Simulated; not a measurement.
Problem. These are the eigenvalues of the occupied orbitals of an atom or ion with whole-number occupations (eV). Calculated with a radial shooting solver on a logarithmic mesh with Libxc functionals: Dirac Kohn-Sham, relativistic LDA (MacDonald-Vosko exchange, VWN5 correlation), spin-unpolarised, spherical densities, finite nucleus; Fermi nuclear charge, rms radius of each element as measured or else 0.836 A^(1/3) + 0.57 fm.

1s1/2: -101706.8
2s1/2: -19725.17
2p1/2: -19058.75
2p3/2: -16192.64
3s1/2: -5883.202
3p1/2: -5578.695
3p3/2: -4922.111
3d3/2: -4426.463
3d5/2: -4288.618
4s1/2: -2341.908
4p1/2: -2206.140
4p3/2: -2018.091
4d3/2: -1798.885
4d5/2: -1761.254
4f5/2: -1484.846

Which element is it, and in what charge state? The configuration may be excited. Open shells, if any, fill j = l - 1/2 first.

Solution. Z = 87, francium, charge +36: Fr36+ in [Kr] 4d10 4f5. The list shows which subshells hold electrons but not how many an open one holds; the 1s level, -3737.7 hartree, gives Z - s = 86.5 by -(Z - s)^2/2, which with screening and relativity narrows Z to a few neighbours, and the depths of the outer levels then fix element, charge and occupations together.

Timing: the run behind this took 0.11 s of wall time on one thread (processor not recorded).
